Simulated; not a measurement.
Reaction (ligand exchange at the Si–C bond): `COC(=N)[SiH2]F` + `BO` → `BO[SiH2]F` + `COC=N`

Computed with an electronic-structure code on PBE0-D4/def2-TZVP structures; ΔE is electronic, products minus reactants. CBS: MP2 limit from def2 TZ/QZ plus the TZ coupled-cluster correction, frozen cores. This one scheme is used for every species. DFT in def2-TZVPP. B3LYP here is the variant with VWN-RPA as its local correlation; programs differ in this. Each species was taken in one conformer, which may not be the lowest.

Problem. Is it downhill or uphill in electronic energy at CCSD(T)/CBS, and by how much? (An estimate is asked.)

Solution. The calculation gave: Downhill: ΔE = -26.1 kcal/mol.

Problem. What do these levels give: PBE-D4, r2SCAN-D4, ωB97X-V, ωB97M-V, r2SCAN, PBE0, B3LYP, MP2/def2-TZVPP, CCSD/def2-TZVPP, CCSD(T)/def2-TZVPP, HF/CBS(def2), MP2/CBS(def2)? (Best estimate.)

Solution. The program gave: PBE-D4 -21.6, r2SCAN-D4 -25.1, ωB97X-V -25.7, ωB97M-V -25.6, r2SCAN -25.3, PBE0 -24.5, B3LYP -26.4, MP2/def2-TZVPP -26.7, CCSD/def2-TZVPP -27.2, CCSD(T)/def2-TZVPP -26.1, HF/CBS(def2) -32.9, MP2/CBS(def2) -26.7 kcal/mol.

Largest T1 diagnostic among the species: 0.014.

From PBE to PBE0 (25 % exact exchange), in def2-TZVPP and without D4, ΔE moves by −2.2 kcal/mol. The D4 term adds +1.0 kcal/mol with B3LYP and +0.6 kcal/mol with PBE0; it sums over pairs of atoms, weighted by their polarisabilities, and B3LYP, whose exchange is more repulsive, gets the larger term. In def2-TZVPP, CCSD(T) changes the Hartree–Fock value by +6.2 kcal/mol (the triples alone add +1.1 kcal/mol) and MP2 changes it by +5.6 kcal/mol.

Wall-clock times of runs on species here (5 to 12 atoms): PBE-D4/def2-TZVPP single point (4 runs), 0.75 to 3.3 s each on 2 to 4 threads; wB97X-V/def2-TZVPP single point (4 runs), 2.3 to 10 s each on 2 to 4 threads; wB97M-V/def2-TZVPP single point (4 runs), 2.7 to 15 s each on 2 to 4 threads; PBE0-D4/def2-TZVP vibrational analysis (3 runs), 13 to 98 s each on 2 threads. The processor was Arm Neoverse V1 (where recorded). Some hosts were shared, so the times are rough. The program was a development build.
